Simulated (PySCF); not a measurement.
## From a computed spectrum to the compound

A species of 7 atoms with charge 1 has these harmonic modes (PBE, small Gaussian bases with core potentials, PySCF 2.14.0):

| cm⁻¹ | km/mol | symmetry |
| --- | --- | --- |
| -18 | – | a2 |
| 46 | 0.4 | a1 |
| 83 | 6.4 | b1 |
| 135 | 1.7 | b2 |
| 176 | 1.2 | a1 |
| 361 | 0.1 | a1 |
| 468 | 12.4 | b2 |
| 546 | 0.0 | a2 |
| 548 | 28.0 | b1 |
| 616 | 15.5 | a1 |
| 628 | 0.0 | b2 |
| 1320 | 4.4 | a1 |
| 1322 | 128.8 | b2 |
| 2241 | 1743.3 | b2 |
| 2261 | 256.0 | a1 |

(1) Which species is it, and in which structure?

Answers

(1) [Tl(NCO)2]+ (singlet):
```xyz
7

Tl    0.0000    0.0000    0.1665
N     2.0165    0.0000    0.4782
C     2.8751    0.0000   -0.4335
O     3.7858    0.0000   -1.1602
N    -2.0165    0.0000    0.4782
C    -2.8751    0.0000   -0.4335
O    -3.7858    0.0000   -1.1602
```
 Negative wavenumbers this small are taken as noise. 
 The answer isn't unique; the calculation gave this one.

Run time: the PySCF run behind this (7 atoms in its input) took 76 s (wall time) on 2 threads of Arm Neoverse V1. The host was shared, so the time is rough.
